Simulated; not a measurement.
The numbers below are computed, except where a source is named.
The osmium ion Os37+, 39 electrons, occupied as [Kr] 4d3 (the NIST ground configuration).

Level of theory: Dirac Kohn-Sham, PBEsol, spin-unpolarised, spherical densities, point nucleus; open shells fill j = l - 1/2 first (a radial shooting solver on a logarithmic mesh with Libxc functionals).

Energy parts (Ry):
| part | energy |
|---|---|
| total | -32938.1230 |
| kinetic | 37632.4593 |
| electron-nucleus | -77755.7707 |
| Hartree | 7729.8922 |
| exchange-correlation | -544.7038 |

Orbitals (lengths in bohr, moments of r in powers of bohr; <r^-3> diverges for s and p1/2):
| orbital | occ. | eigenvalue (Ry) | <1/r> | <r^4> | <r^-3> | small-component weight |
|---|---|---|---|---|---|---|
| 1s1/2 | 2 | -5536.778 | 90.49 | 5.125e-07 | - | 8.26e-02 |
| 2s1/2 | 2 | -1060.396 | 22.11 | 0.00007571 | - | 1.88e-02 |
| 2p1/2 | 2 | -1020.215 | 22.06 | 0.00004538 | - | 1.89e-02 |
| 2p3/2 | 4 | -907.7077 | 18.32 | 0.00006764 | 17910 | 1.69e-02 |
| 3s1/2 | 2 | -333.6729 | 8.197 | 0.002661 | - | 6.35e-03 |
| 3p1/2 | 2 | -316.0135 | 8.108 | 0.002324 | - | 6.29e-03 |
| 3p3/2 | 4 | -290.9202 | 7.143 | 0.003083 | 4201 | 5.75e-03 |
| 3d3/2 | 4 | -261.8088 | 7.027 | 0.002036 | 729.1 | 5.61e-03 |
| 3d5/2 | 6 | -256.3443 | 6.802 | 0.002216 | 614.9 | 5.46e-03 |
| 4s1/2 | 2 | -147.6899 | 3.834 | 0.04227 | - | 2.61e-03 |
| 4p1/2 | 2 | -140.1046 | 3.758 | 0.04242 | - | 2.55e-03 |
| 4p3/2 | 4 | -132.4287 | 3.437 | 0.05242 | 1316 | 2.38e-03 |
| 4d3/2 | 3 | -120.2204 | 3.314 | 0.05042 | 221.8 | 2.25e-03 |
| 4d5/2 | 0 | -118.5876 | 3.241 | 0.05338 | 185.6 | 2.21e-03 |

The highest occupied level is 4d3/2 at -1635.7 eV. For comparison, the ionisation energy in NIST's Atomic Spectra Database is 1660 eV (theoretical). In exact Kohn-Sham theory the highest level is minus the ionisation energy, but local and semilocal functionals leave it too shallow, through self-interaction and a potential that decays too fast; potentials with the right tail come closer. Summed over all electrons, <r^2> = 2.761 bohr^2, which gives a Langevin (diamagnetic) susceptibility term of -2.19 x 10^-6 cm^3/mol. The density falls to 0.001 e/bohr^3 at r = 1.07 bohr.

Run on one thread of a shared host, so times are rough (Arm Neoverse N1): 0.15 s of CPU time, 0.15 s wall, 14 iterations on 2476 mesh points.

Beside tabulated values, note that spin-unpolarised runs miss the spin-polarisation part of the exchange energy of open shells.
